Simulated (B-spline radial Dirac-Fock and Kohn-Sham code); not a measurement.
# Subshell photoionisation cross sections of Ra⁶⁺ against photon energy

System: radium as Ra⁶⁺, configuration [Xe] 4f14 5d10 6s2 6p2.

Level of theory: independent-particle photoionisation in a Dirac-Hartree-Slater potential with a Latter tail, all multipoles, thresholds from Dirac-Fock ΔSCF; a radial finite-basis atomic code. Values are in kb per electron; a dash marks an energy below the computed threshold.

```tsv
hν (eV)	1s	3d3/2	4p3/2	4f7/2	6p1/2
97.1	–	–	–	–	112
342	–	–	–	–	5.62
408	–	–	–	255	4.35
801	–	–	–	162	1.99
821	–	–	–	154	1.93
829	–	–	–	151	1.91
907	–	–	–	124	1.72
1170	–	–	34.2	67.1	1.27
2480	–	–	12.0	7.34	0.470
2910	–	–	9.19	4.32	0.371
3140	–	–	8.07	3.33	0.331
3520	–	45.0	6.61	2.24	0.276
4120	–	29.7	4.97	1.28	0.214
4600	–	22.0	4.03	0.857	0.178
7220	–	5.91	1.60	0.153	0.0795
7460	–	5.34	1.50	0.135	0.0748
9640	–	2.40	0.852	0.0479	0.0453
9700	–	2.36	0.840	0.0467	0.0447
9870	–	2.23	0.808	0.0435	0.0432
15700	–	0.482	0.270	0.00613	0.0162
19300	–	0.238	0.161	0.00249	0.0102
40200	–	0.0171	0.0223	8.99e-05	0.00170
103000	–	0.000505	0.00137	1.16e-06	0.000136
```

At 103000 eV the multipoles beyond E1 give 53.2 % of 3d3/2, 33.0 % of 4p3/2, 71.0 % of 4f7/2, 28.8 % of 6p1/2.

Run: 11 s of CPU time on 1 thread of Intel(R) Xeon(R) Platinum 8488C (shared host), peak memory 0.45 GiB.
